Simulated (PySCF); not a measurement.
## Correlation energy of Sg(89+) (seaborgium, charge +89)

[Ne] 3s2 3p5, 2P determinant. Computed with PySCF 2.14 in an uncontracted even-tempered set (16 s from 36 bohr⁻², ratio 2.5; 13 p from 46 bohr⁻², ratio 2.5; 4 d from 180 bohr⁻², ratio 2.7; 4 f from 270 bohr⁻², ratio 2.7), with the spin-free X2C one-electron Hamiltonian (Gaussian nucleus). Frozen: 1s2; 15 electrons correlated; the 18 highest virtual orbitals of each spin left out.

```json
{"level": "CCSD", "correlation energy (mhartree)": "-752.82"}
{"level": "(T)", "correlation energy (mhartree)": "-0.28"}
{"level": "CCSD(T)", "correlation energy (mhartree)": "-753.10"}
```

Diagnostics: T1 = 9.2e-05, D1 = 0.0004, largest double amplitude 0.008.

Spin-orbit coupling, absent here, splits the open shell strongly.

Cost of the coupled-cluster step: of the order of 60 core-seconds, for 15 correlated electrons.

Iterations:

```
CC2 = 0
CCSD nocc = (np.int64(8), np.int64(7)), nmo = (84, 84)
frozen orbitals [[0, 85, 86, 87, 88, 89, 90, 91, 92, 93, 94, 95, 96, 97, 98, 99, 100, 101, 102], [0, 85, 86, 87, 88, 89, 90, 91, 92, 93, 94, 95, 96, 97, 98, 99, 100, 101, 102]]
max_cycle = 100
direct = 0
conv_tol = 1e-08
conv_tol_normt = 1e-06
diis_space = 8
diis_start_cycle = 0
Init t2, MP2 energy = -0.746994253976239
Init E_corr(UCCSD) = -0.746994253976239
cycle = 1  E_corr(UCCSD) = -0.752297553758446  dE = -0.00530329978  norm(t1,t2) = 0.00155151
cycle = 2  E_corr(UCCSD) = -0.752780093756682  dE = -0.000482539998  norm(t1,t2) = 0.000126331
cycle = 3  E_corr(UCCSD) = -0.752816516447074  dE = -3.64226904e-05  norm(t1,t2) = 1.12496e-05
cycle = 4  E_corr(UCCSD) = -0.752816361572138  dE = 1.54874936e-07  norm(t1,t2) = 2.2437e-07
cycle = 5  E_corr(UCCSD) = -0.752816359633644  dE = 1.93849425e-09  norm(t1,t2) = 2.84473e-09
UCCSD converged
E(UCCSD) = -29444.9392718562  E_corr = -0.752816359633644
UCCSD(T) correction = -0.000280149979826562
```

At this charge the one-electron X2C treatment keeps the bare 1/r₁₂, with no two-electron picture change or Breit term. The effect here is smaller than on the frozen 1s shell; and a scalar Hamiltonian misses the large spin-orbit splitting of the p shells, which matters for ns² → np² pairs.
